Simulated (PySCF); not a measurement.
# Substituent chemical shifts

Parent skeleton `[SiH3:1][C:2]1([SiH3:3])[CH:4]=[CH:5][SiH2:6]1`; one hydrogen on atom 4 is replaced by X. Hydrogens on one atom are averaged.

Isolated molecule, one computed conformer, no relativistic terms, rapidly exchanging positions averaged. PBE0/pcSseg-1 with gauge-including orbitals; GFN2-xTB structure; PySCF 2.14.

δ = σ(ref) − σ, references computed at the same level: TMS for ²⁹Si and ¹³C and ¹H.

Parent (X = H): Si1/Si3 -63.6, C2 13.4, C4 170.0, C5 133.7, Si6 -28.8, H(Si1)/H(Si3) 4.13, H(C5) 5.90, H(Si6) 5.04 ppm. Effects are Δδ = δ(X) − δ(H), positive for deshielding.

(1) Order these by the shift of Si6, most shielded first.
A. X = CH2OCH3
B. X = OCH3
C. X = propynyl
D. X = CONH2

(2) Order these by the shift of C5, most shielded first.
A. X = COCH3
B. X = OCH3
C. X = CH2NH2
D. X = isopropenyl
E. X = propynyl
F. X = cPr

(3) Order these by the shift of C4, most shielded first.
A. X = CH2CN
B. X = CH2OCH3
C. X = OCH3
D. X = propynyl
E. X = CH2NH2
F. X = CONH2

Answers

(1) B (-30.5 ppm), D (-15.8 ppm), A (-11.5 ppm), C (-8.3 ppm).

(2) B (-49.5 ppm), F (-22.3 ppm), C (-9.8 ppm), D (-7.5 ppm), E (+3.6 ppm), A (+9.6 ppm).

(3) D (-10.6 ppm), A (+1.0 ppm), F (+2.6 ppm), B (+7.4 ppm), C (+10.3 ppm), E (+17.5 ppm).

Time and hardware: 10 timed runs behind this (PBE0/pcSseg-1 NMR shielding; inputs of 16 to 23 atoms) needed 54 s to 1.9 min of wall time each (median 81 s), on one thread of various Arm Neoverse and Intel Xeon processors. The hosts were shared with other jobs.
